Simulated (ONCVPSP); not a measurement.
Logarithmic derivatives: plutonium (Pu), ONCV

| Property | Result |
| --- | --- |
| Element | plutonium |
| Generator | ONCVPSP 4.0.1 |
| Type | optimised norm-conserving Vanderbilt (ONCV) |
| Functional | PBE |
| Relativity | fully relativistic |
| Frozen core | [Xe] 4f14 |
| Valence charge | 26 |
| Reference configuration | 5d10 5f6 6s2 6p6 7s2 |
| Partial waves | 6s+7s: rc 1.95 bohr, ncon 4, nbas 8, qcut 5.4 1/bohr, 2 projectors; 6p: rc 2.95 bohr, ncon 4, nbas 8, qcut 5.1 1/bohr, 1 projector; 5d: rc 1.35 bohr, ncon 4, nbas 8, qcut 12.6 1/bohr, 2 projectors, debl 3.5 Ha; 5f: rc 1.40 bohr, ncon 4, nbas 9, qcut 10.2 1/bohr, 1 projector |
| Local potential | polynomial inside 0.85 bohr (lpopt 5, dvloc0 0 Ha) |
| Core correction | none |

Open shells are filled in proportion to 2j + 1.

In the d channel the program set the typed energies aside and used -3.738, 0.250 Ha (j = l + 1/2; the other j can differ).

The phase is arctan(r·R′/R) of the radial function R(r), unwrapped; energies in Ha, scanned from -5 to 5 Ha. A pole is an energy at which the radial function vanishes at the test radius. The pseudo phase is shifted by a multiple of π to meet the all-electron one at the reference energy, and phase errors are pseudo minus all-electron; the curves can meet again beyond the range given. Levels narrower than the energy grid can be missing from the lists of poles.

Problem. For each channel, where are the poles, and over which energies does the pseudopotential scatter like the atom?

Solution.

```csv
channel,radius (bohr),reference energy (Ha),"poles, all-electron","poles, pseudo",unbroken range about the reference energy with phases within 0.05 rad,phase error 1 Ha above the reference energy (rad)
s,1.98,-0.14,-1.13,"-1.13, 3.22",below 1.8,-0.001
p3/2,2.99,-0.74,"-0.59, 2.31","-0.60, 1.20, 3.43",below 0.0,-0.277
p1/2,2.99,-1.10,"-1.03, 1.80","-1.04, 1.25, 3.67",below -0.2,-0.092
d5/2,1.37,-3.74,-3.02,-3.02,the whole range,-0.000
d3/2,1.37,-4.08,-3.47,-3.47,the whole range,-0.000
f7/2,1.42,-0.05,1.63,1.66,below 4.4,+0.002
f5/2,1.42,-0.09,1.52,1.54,below 4.2,+0.002
```

Note: ghosts flagged at negative energy: s at -682.0 eV, p3/2 at -346.8 eV, p1/2 at -299.5 eV; GHOST(+) flagged for s at 85.1 eV. A true bound ghost makes a file unfit for plane-wave use.

Phases in the p1/2 channel:

| E (Ha) | all-electron | pseudo |
| --- | --- | --- |
| -4.96 | 1.447 | 1.447 |
| -4.48 | 1.438 | 1.438 |
| -4.00 | 1.429 | 1.429 |
| -3.52 | 1.416 | 1.416 |
| -3.04 | 1.400 | 1.400 |
| -2.56 | 1.377 | 1.377 |
| -2.08 | 1.341 | 1.340 |
| -1.60 | 1.258 | 1.258 |
| -1.12 | -1.234 | -1.234 |
| -0.64 | -1.860 | -1.867 |
| -0.16 | -2.199 | -2.263 |
| 0.32 | -3.676 | -3.976 |
| 0.80 | -4.439 | -4.548 |
| 1.28 | -4.617 | -4.720 |
| 1.76 | -4.706 | -4.906 |
| 2.24 | -4.777 | -6.727 |
| 2.72 | -4.871 | -7.677 |
| 3.20 | -5.120 | -7.794 |
| 3.68 | -6.922 | -7.855 |
| 4.16 | -7.608 | -7.909 |
| 4.64 | -7.734 | -7.982 |

The phases are scanned on a grid, which can step over a narrow ghost, so a range of agreement may be shorter than given.

Run time: the ONCVPSP run behind this took 7.5 s of wall time on one thread (processor not recorded).
